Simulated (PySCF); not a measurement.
Assignment exercise: C$_{5}$H$_{9}$FO$_{2}$Si

Molfile (atoms numbered from 1):
```
C5H9FO2Si
     RDKit          3D

 18 17  0  0  0  0  0  0  0  0999 V2000
   -1.2962   -1.6039    0.9140 C   0  0  0  0  0  0  0  0  0  0  0  0
   -1.1062   -0.3554    0.1188 C   0  0  0  0  0  0  0  0  0  0  0  0
   -2.1304    0.3244   -0.4316 C   0  0  0  0  0  0  0  0  0  0  0  0
   -1.9641    1.5406   -1.2039 C   0  0  0  0  0  0  0  0  0  0  0  0
   -2.8638    2.1673   -1.7101 O   0  0  0  0  0  0  0  0  0  0  0  0
    0.1506    0.0780   -0.0380 O   0  0  0  0  0  0  0  0  0  0  0  0
    1.6145   -0.4024    0.5014 Si  0  0  0  0  0  4  0  0  0  0  0  0
    2.7373    0.8703   -0.3690 C   0  0  0  0  0  0  0  0  0  0  0  0
    4.0520    0.6467   -0.0131 F   0  0  0  0  0  0  0  0  0  0  0  0
   -2.3465   -1.8670    0.9805 H   0  0  0  0  0  0  0  0  0  0  0  0
   -0.7463   -2.4203    0.4483 H   0  0  0  0  0  0  0  0  0  0  0  0
   -0.8934   -1.4627    1.9158 H   0  0  0  0  0  0  0  0  0  0  0  0
   -3.1397   -0.0343   -0.3035 H   0  0  0  0  0  0  0  0  0  0  0  0
   -0.9129    1.8722   -1.3012 H   0  0  0  0  0  0  0  0  0  0  0  0
    1.9252   -1.7651    0.0678 H   0  0  0  0  0  0  0  0  0  0  0  0
    1.6979   -0.2840    1.9571 H   0  0  0  0  0  0  0  0  0  0  0  0
    2.6993    0.7993   -1.4595 H   0  0  0  0  0  0  0  0  0  0  0  0
    2.5139    1.9025   -0.0855 H   0  0  0  0  0  0  0  0  0  0  0  0
  1  2  1  0
  2  3  2  0
  3  4  1  0
  4  5  2  0
  2  6  1  0
  6  7  1  0
  7  8  1  0
  8  9  1  0
  1 10  1  0
  1 11  1  0
  1 12  1  0
  3 13  1  0
  4 14  1  0
  7 15  1  0
  7 16  1  0
  8 17  1  0
  8 18  1  0
M  END
```

PySCF 2.14.0 with density-fitted response routines calculation with GFN2-xTB geometry and GIAO PBE0/pcSseg-1 shieldings; no solvent, one conformer, non-relativistic, one averaged value for each set of equivalent atoms.

Shifts are taken against calculated references (same method and geometry level): 13C (σref 186.93) and 1H (σref 31.72) vs TMS.

Problem. Assign these signals to the numbered atoms. 13C{1H} NMR (computed): δ 191.0 (CH), 172.7 (C), 119.2 (CH), 76.4 (CH2), 23.4 (CH3).

Solution. 
191.0 → C4, aldehyde carbonyl carbon: low-lying n→π* states of the double bond to the heteroatom give a large paramagnetic term (-255 ppm)
172.7 → C2, alkene carbon bearing oxygen: an sp2 carbon further deshielded by the attached heteroatom
119.2 → C3, β carbon of an enol-ether or enamine type C=C
76.4 → C8, sp3 CH2 bonded to F and Si: deshielded by the electronegative neighbour
23.4 → C1, allylic methyl carbon: saturated and bonded to C and H only

Problem. Assign these signals to the numbered atoms. 1H NMR (400 MHz, computed): δ 10.20 (d, 1H), 5.40 (d, 1H), 5.28 (m, 2H), 5.26 (m, 2H), 2.18 (s, 3H).

Solution. 
10.20 → H14, hydrogen on an aldehyde carbonyl carbon: the C=O anisotropy and electron withdrawal place aldehyde protons far downfield
5.40 → H13, hydrogen on a β carbon of an enol-ether or enamine type C=C: attached to an sp2 carbon and in the plane of the double bond
5.28 → H17/H18, hydrogen on an sp3 CH2 bonded to F and Si: its carbon carries F, which withdraws density
5.26 → H15/H16, hydrogen on a silicon bonded to C, O
2.18 → H10/H11/H12, hydrogen on an allylic methyl carbon: allylic position

H17/H18 and H15/H16 lie closer than the usual error of such a calculation, so a measured spectrum could show them in the other order.

Splittings by 19F in the carbon and heteronuclear signals aren't shown, as no couplings were computed. Shifts are as computed. Against solution values, carbons near 30 ppm lie about +3 ppm off and those near 130 ppm about +5 ppm. Of 1211 compounds with measured shifts, 218 miss one by over three times the rms of a fit or turn the order of signals round; such compounds aren't used in these exercises. Multiplicities follow the n + 1 count of equivalent neighbours, as no J values were calculated; m marks all less simple cases, F and P coupling included.

Timing: the PBE0/pcSseg-1 NMR shielding run behind this (18 atoms in its input) took 38 s of wall time on one thread of Arm Neoverse V2, with a peak memory of 0.93 GiB. The host was shared with other jobs.
